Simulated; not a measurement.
Reactions of `S=CCB1C[SiH2]1`.

Computed with an electronic-structure code on PBE0-D4/def2-TZVP structures; ΔE is electronic, products minus reactants. CBS: MP2 limit from def2 TZ/QZ plus the TZ coupled-cluster correction, frozen cores. This one scheme is used for every species, atoms too. Double bonds are as drawn, so ΔE can hold a change between cis and trans. DFT in def2-TZVPP. No spin–orbit coupling; open shells (•) take unrestricted orbitals. Spin–orbit coupling would lower the free atoms: a little for B, C, S, Si. Elements past krypton have def2 core potentials. For Br, Ge, I outer-core shells are correlated without core-valence functions, so the limit isn't a true one: a few kJ/mol of doubt a bond, and 10 to 20 or more in all where bonds break to atoms. Scalar relativity is left out up to krypton. Each species was taken in one conformer, which may not be the lowest.

```csv
reaction,HF/CBS(def2) (kcal/mol),ωB97M-V (kcal/mol)
`S=CCB1C[SiH2]1` + CH₃OH → `COC=S` + `CB1C[SiH2]1`,-2.8,-3.9
`S=CCB1C[SiH2]1` + `C=CS[SiH3]` → `C=CB1C[SiH2]1` + `[SiH3]SCC=S`,-0.4,-1.3
`S=CCB1C[SiH2]1` + `[GeH3][I]` → `IB1C[SiH2]1` + `S=C[CH2][GeH3]`,11.7,8.0
`S=CCB1C[SiH2]1` + `CC` → `CB1C[SiH2]1` + `CCC=S`,0.2,0.0
`S=CCB1C[SiH2]1` + HBr → `BrB1C[SiH2]1` + `CC=S`,-18.2,-16.4
`S=CCB1C[SiH2]1` + `C/N=C\[SiH3]` → `C/N=C\B1C[SiH2]1` + `[SiH3]CC=S`,-2.2,-3.0
`S=CCB1C[SiH2]1` + PH₃ → `PB1C[SiH2]1` + `CC=S`,-5.3,-4.5
`S=CCB1C[SiH2]1` → `C#CSB[SiH2]C`,-0.2,-7.2
`S=CCB1C[SiH2]1` → B• + 3 C• + 7 H• + S• + Si•,846.3,1159.0
`S=CCB1C[SiH2]1` + CH₃OH → `COB1C[SiH2]1` + `CC=S`,-33.7,-30.2
```

(1) Give the CCSD(T)/CBS values in the same order. (Estimate.)

Largest T1 diagnostic: 0.017, for `PB1C[SiH2]1`.

Results:

(1) The program gave: -1.6, -2.0, 5.3, 0.0, -17.2, -3.1, -5.4, -8.8, 1149.4, -29.2 kcal/mol.

Wall times of runs on species here (2 to 14 atoms): PBE0-D4/def2-TZVPP single point (22 runs), 0.5 to 7.5 s each; wB97M-V/def2-TZVPP single point (22 runs), 1.5 to 29 s each; PBE0-D4/def2-TZVP relaxation (22 runs), 2.5 s to 2.3 min each; PBE0-D4/def2-TZVP vibrational analysis (18 runs), 3.5 s to 4.9 min each. They ran on 2 to 4 threads of various AMD EPYC, Arm Neoverse and Intel Xeon processors (where recorded). Some hosts were shared, so the times are rough. The program was a development build.
